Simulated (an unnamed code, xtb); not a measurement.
One start relaxed at several levels (xtb for GFN2-xTB, else the unnamed code in def2-TZVP with def2 ECPs; the unnamed code runs restricted): WF2Cl4, start shape: trigonal prismatic.

```xyz
7

W     -0.0227    -0.0878    -0.0245
Cl     0.3923     2.4215    -0.1704
Cl    -1.0366     0.5867     2.2131
Cl     2.1257     0.0130     1.3409
Cl    -0.6406     0.2319    -2.4752
F     -1.7206    -1.3447    -0.0802
F      0.9025    -1.8206    -0.8037
```
Charge 0, spin multiplicity 1.

The start has about Cs symmetry, which a relaxation tends to keep; saddle points are then followed down their imaginary modes, and whether a run stops on one can hang on numerical noise. Bonds are judged by distance (1.2 times the sum of covalent radii, 1.32 for bridging hydrogen, 1.5 where pieces are held stiffly; atoms across a flat four-ring of two O, N, S or halogen bridges, and doubly bridged s-block atoms, are not joined).

```csv
level,first stationary point,lowering from it (kcal/mol),final structure,point group,Cl–W bonds (Å),F–W bonds (Å),lowest mode (cm⁻¹),"rough cost (core-s, shared machine)"
GFN2-xTB,"first-order saddle, 41i cm⁻¹",8.7,"same bonds, octahedral, trans Cl/Cl, Cl/F, Cl/F",C2v,2.222 to 2.287,1.870,80,-
PBE,"first-order saddle, 74i cm⁻¹",16.4,"same bonds, octahedral, trans Cl/Cl, Cl/F, Cl/F",C2v,2.293 to 2.304,1.878,95,900
PBE0,(withheld),(withheld),"same bonds, octahedral, trans Cl/Cl, Cl/F, Cl/F",C2v,(withheld),(withheld),94,2000
```

Question: Estimate the withheld PBE0 entries.

Answer: 
- PBE0, first stationary point: first-order saddle, 72i cm⁻¹
- PBE0, lowering from it (kcal/mol): 15.4
- PBE0, Cl–W bonds (Å): 2.270 to 2.281
- PBE0, F–W bonds (Å): 1.852

Spin–orbit coupling is left out, which matters for heavy atoms.
GFN2-xTB: Another start of this set ends 6.28 kcal/mol lower at this level (octahedral, trans Cl/Cl, Cl/Cl, F/F; that end against this one: Cl–W 2.28 against 2.22/2.29 Å; F–W 1.83 against 1.87 Å; sorted bond angles differing by up to 96°; D4h).
PBE: Another start of this set ends 1.12 kcal/mol lower at this level (octahedral, trans Cl/Cl, Cl/Cl, F/F; that end against this one: sorted bond angles differing by up to 92°; D4h).
PBE0: Another start of this set ends 1.30 kcal/mol lower at this level (octahedral, trans Cl/Cl, Cl/Cl, F/F; that end against this one: sorted bond angles differing by up to 93°; D4h).
